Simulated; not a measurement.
The program was given this input:
Input:
```yaml
crystal:
  periodic: [false, false, false]
  atoms:
    - {symbol: O, position_ang: [-0.06945708, 1.07326302, -0.18881454]}
    - {symbol: O, position_ang: [0.00362457, -0.00592030, 0.40975419]}
    - {symbol: O, position_ang: [0.06583251, -1.06734272, -0.22093965]}
basis:
  gaussian:
    orbitals: cc-pVQZ
magnetization: {spin_polarized: false}
correlation: {method: mp2}
```

Question: What does this run give for the MP2 correlation energy, number of basis functions?

Answer: 
- MP2 correlation energy = -0.8174 Eh (the three O 1s cores are frozen; the restricted Hartree–Fock reference is unstable, as unrestricted orbitals would lower its energy)
- number of basis functions = 165
